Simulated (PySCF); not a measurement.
An unknown gives this computed stick spectrum. Theory: TDDFT wB97X-D/def2-SVPD, vertical, gas phase, core orbitals frozen in the response (PySCF 2.14.0, density-fitted response routines). Geometries: PBE0-D3(BJ)/def2-SVP, one conformer each. Relativistic effects are left out although some hold elements past zinc.

```tsv
state	E (eV)	f	main configurations (H = HOMO, L = LUMO)
S1	6.37	0.145	H→L (91%)
S2	6.75	0.174	H→L+1 (92%)
S3	7.03	0.077	H→L+2 (95%)
S4	7.96	0.0065	H→L+4 (82%)
S5	8.48	0.165	H→L+3 (39%), H-1→L (38%)
S6	8.55	0.0001	H-2→L (80%), H-1→L+2 (12%)
S7	8.77	0.070	H→L+7 (40%), H-1→L (21%), H→L+5 (18%)
S8	8.90	0.140	H→L+5 (34%), H-1→L+1 (21%), H-1→L (17%)
S9	9.08	0.0007	H-1→L+1 (69%), H→L+5 (14%)
S10	9.16	0.011	H-2→L+1 (49%), H-1→L+2 (37%)
```

Triplets computed (Tamm–Dancoff): 5.36, 5.88, 6.43, 7.55 eV.

Task: Which candidate is it?
A. `[BH2-](CC#N)[AsH3+]`
B. `FC(F)C[AsH2]`
C. `C(#C[BH2-][AsH3+])C`
D. `FB(F)C[AsH2]`

Result: D. Its S1 lies at 6.37 eV; the nearest of the others has S1 at 6.68 eV. S1 is HOMO→LUMO (91%). Löwdin shares by element: HOMO arsenic 61%, carbon 15%, hydrogen 15% or more; LUMO arsenic 34%, boron 26%, carbon 14%, hydrogen 6% or more (atoms not listed hold the other 20%). At the same level the other candidates give, for their lowest levels:
- `FC(F)C[AsH2]`: 6.68 eV (f 0.089); 6.99 eV (f 0.136); 7.10 eV (f 0.078); 8.49 eV (f 0.034); 8.78 eV (f 0.001); T1 5.67 eV; HOMO -9.35, LUMO 1.83 eV
- `CC#C[BH2-][AsH3+]`: 5.56 eV (f 0.000); 6.03 eV (f 0.121); 6.45 eV (f 0.003); 6.51 eV (f 0.001); 6.51 eV (f 0.018); T1 4.92 eV; HOMO -8.50, LUMO 1.41 eV
- `N#CC[BH2-][AsH3+]`: 7.38 eV (f 0.004); 7.69 eV (f 0.028); 7.85 eV (f 0.025); 7.85 eV (f 0.041); 7.92 eV (f 0.009); T1 6.41 eV; HOMO -10.38, LUMO 1.40 eV

Shape of the structure used: `[F:1][B:2]([F:3])[CH2:4][AsH2:5]`: F1–B2–C4–As5 -89°, H–As5–C4–B2 -46°, H–As5–C4–B2 46°.

Without π bonds the low states may be Rydberg-like; a valence basis with one diffuse set may place them up to an eV too high.

Run times: 4 timed runs behind this (TDDFT wB97X-D/def2-SVPD; inputs of 9 to 13 atoms) needed 34 s to 2.6 min of wall time each, on one thread of Arm Neoverse V2 (where recorded). Some hosts were shared with other jobs, which can slow a run.
